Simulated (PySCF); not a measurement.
The vertical singlet excitations below were computed for one of the candidates. Theory: PySCF 2.14.0, density-fitted response routines, TDDFT PBE0/def2-SVPD, vertical, gas phase, core orbitals frozen in the response. Geometries: GFN2-xTB, one conformer each.

```
state  E (eV)  λ (nm)       f
   S1    5.03   246.3   0.139
   S2    5.67   218.8  0.0056
   S3    6.09   203.6   0.180
   S4    6.34   195.6   0.021
   S5    6.67   185.8   0.155
   S6    6.81   182.1  0.0046
```

Orbital energies (eV): HOMO-3 -9.49, HOMO-2 -8.40, HOMO-1 -8.14, HOMO -7.07, LUMO -1.15, LUMO+1 0.25, LUMO+2 0.43.

Task: Which candidate is it? All have the formula C5H12Si2.
A. `C=C(C)/C([SiH3])=C/[SiH3]`
B. `C#CCC(C)([SiH3])[SiH3]`
C. `C#C[C@@H]([SiH3])[C@H](C)[SiH3]`

Result: A. Its S1, at 5.03 eV, is the lowest among the candidates; the nearest of the others has S1 at 6.37 eV. S1 is HOMO→LUMO (91%). Löwdin shares by element: HOMO carbon 79% or more (atoms not listed hold the other 21%); LUMO carbon 60% or more, silicon 11% or more (atoms not listed hold the other 29%). At the same level the other candidates give, for their lowest levels:
- `C#CCC(C)([SiH3])[SiH3]`: 6.55 eV (f 0.001); 6.78 eV (f 0.015); 6.86 eV (f 0.001); 7.03 eV (f 0.042); 7.29 eV (f 0.031); T1 5.38 eV; HOMO -7.84, LUMO 0.14 eV
- `C#C[C@@H]([SiH3])[C@H](C)[SiH3]`: 6.37 eV (f 0.002); 6.58 eV (f 0.039); 6.63 eV (f 0.009); 6.75 eV (f 0.002); 7.08 eV (f 0.076); T1 5.28 eV; HOMO -7.30, LUMO 0.29 eV

Conformer computed: `[CH2:1]=[C:2]([CH3:3])/[C:4]([SiH3:5])=[CH:6]/[SiH3:7]`: C1–C2–C4–Si5 -128°.
Triplets come from the Tamm–Dancoff approximation.

Timing: 3 timed runs behind this (TDDFT PBE0/def2-SVPD; inputs of 19 atoms) took 42 s to 2 min of wall time each, on one thread of Arm Neoverse N1 or Arm Neoverse V2. The hosts were shared with other jobs, which can slow a run.
